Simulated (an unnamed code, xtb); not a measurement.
PBE against r2SCAN for In(O)H, multiplicity 1. Each level is taken at its own relaxed geometries (xtb for GFN-FF, GFN1-xTB; the unnamed code for the rest; where no basis is named, def2-TZVP with def2 ECPs; correlated levels with the program's default frozen cores; DFT functionals carry a dispersion term only where D3 is named).

The structure compared is the lowest at r2SCAN among those that both levels reach and that pass the checks made (modes over 15 cm⁻¹, clear bonding, no singlet with degenerate open orbitals and, where defined, T1 under 0.022 for singlets or 0.03 for open shells and <S²> within 0.1 of the pure value). Its geometry at PBE:

```xyz
3

In    -0.0542     0.0000    -0.0019
O      1.7837     0.0000     0.0609
H     -1.7294     0.0000    -0.0590
```
Charge 0, spin multiplicity 1.

| quantity | GFN-FF | GFN1-xTB | HF | PBE | r2SCAN | MP2 |
|---|---|---|---|---|---|---|
| mean In–H bond (Å) | 1.714 | 1.701 | 1.673 | 1.676 | … | 1.652 |
| mean O–In bond (Å) | 1.871 | 1.831 | 1.810 | 1.839 | … | 1.827 |
| highest mode (cm⁻¹) | - | 1680 | 2007 | 1872 | … | 2037 |
| harmonic zero-point energy (kcal/mol) | - | 4.04 | 5.52 | 5.13 | … | 5.49 |

Question: Estimate the withheld r2SCAN values from the levels shown.

Answer: 
- mean In–H bond (Å), r2SCAN: 1.660
- mean O–In bond (Å), r2SCAN: 1.823
- highest mode (cm⁻¹), r2SCAN: 1939
- harmonic zero-point energy (kcal/mol), r2SCAN: 5.33

PBE − r2SCAN: mean In–H bond (Å) +0.016; mean O–In bond (Å) +0.016; highest mode (cm⁻¹) -67; harmonic zero-point energy (kcal/mol) -0.20.

A dash: that level gave no like point that passes the checks, or, for GFN-FF, its modes and saddle points are not compared.

The ab initio and DFT runs are restricted. Only some starts were tried; other isomers or loose complexes may lie lower. Modes are matched by rank, not by symmetry. CCSD(T) was run as well, but none of its ends passes the checks.

r2SCAN is itself an approximate functional, so these are differences between two approximations. Differences are taken before rounding.
GFN-FF builds its bonding topology from the geometry at which each relaxation starts.
Bonds are judged by distance (1.2 times the sum of covalent radii, 1.32 for bridging hydrogen, 1.5 where pieces are held stiffly; atoms across a flat four-ring of two O, N, S or halogen bridges, and doubly bridged s-block atoms, are not joined).
